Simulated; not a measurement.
The numbers below are computed, except where a source is named.
Te3+, 49 electrons, occupied as [Kr] 4d10 5s2 5d1 (not the ground configuration). Code: a radial shooting solver on a logarithmic mesh with Libxc functionals. Model: Dirac Kohn-Sham, PBE, spin-unpolarised, spherical densities, finite nucleus; open shells fill j = l - 1/2 first; Fermi nuclear charge, rms radius 4.7423 fm.

X-ray form factor f0, the Fourier transform of the density (f0(0) = 49):

| sin(theta)/lambda (1/angstrom) | f0 (electrons) |
|---|---|
| 0.05 | 48.335 |
| 0.1 | 46.575 |
| 0.15 | 44.197 |
| 0.2 | 41.581 |
| 0.25 | 38.924 |
| 0.3 | 36.322 |
| 0.4 | 31.514 |
| 0.5 | 27.451 |
| 0.6 | 24.209 |
| 0.8 | 19.794 |
| 1 | 16.996 |
| 1.25 | 14.234 |
| 1.5 | 11.732 |
| 2 | 7.941 |

The calculation behind this took 0.17 s on one thread of Arm Neoverse N1. The host was shared with other jobs, which can slow a run.
